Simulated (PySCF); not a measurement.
Spinor energies of Ra⁷⁶⁺ (radium, charge +76)

Start: [Ne] 3s2. Calculated with PySCF 2.14 in an uncontracted even-tempered set (17 s from 10 bohr⁻², ratio 2.6; 14 p from 14 bohr⁻², ratio 2.6; 6 d from 14 bohr⁻², ratio 2.8; 4 f from 190 bohr⁻², ratio 2.8): generalised Hartree-Fock with the X2C-1e Hamiltonian and a Gaussian nucleus; spin-orbit coupling (SO) screened by Boettger's factors.

```tsv
spinor shell	electrons	ε, screened SO (eV)	weight of nominal j (screened SO)	rms radius, screened SO (bohr)
1s1/2	2	-111874.1	1.000	0.0163
2s1/2	2	-26329.9	1.000	0.0651
2p1/2	2	-25669.3	1.000	0.0547
2p3/2	4	-22505.4	1.000	0.0633
3s1/2	2	-10731.4	1.000	0.156
```

```tsv
quantity	screened SO
E (hartree)	-17166.76317
M_J	0
⟨J²⟩	0.000
⟨L²⟩	0.077
⟨S²⟩	0.077
```

Breit and QED terms are absent; they matter most for the inner s and p1/2 levels.

Densities and radii are taken from the X2C orbitals without a picture-change correction, which distorts them close to the nucleus.
